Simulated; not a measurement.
The numbers below are computed, except where a source is named.
Os2+, configuration [Xe] 4f14 5d6. Level of theory: Dirac Kohn-Sham, AM05, spin-unpolarised, spherical densities, finite nucleus; open shells fill j = l - 1/2 first; Fermi nuclear charge, rms radius 5.4126 fm (a radial shooting solver on a logarithmic mesh with Libxc functionals).

X-ray form factor f0, the Fourier transform of the density (f0(0) = 74):

sin(theta)/lambda (1/angstrom)  f0 (electrons)
0.05                                    73.235
0.1                                     71.107
0.15                                    68.023
0.2                                     64.440
0.25                                    60.724
0.3                                     57.103
0.4                                     50.536
0.5                                     44.973
0.6                                     40.258
0.8                                     32.632
1                                       26.750
1.25                                    21.461
1.5                                     18.049
2                                       14.235

Time and hardware: the run behind this took 0.16 s of wall time on one thread (processor not recorded).
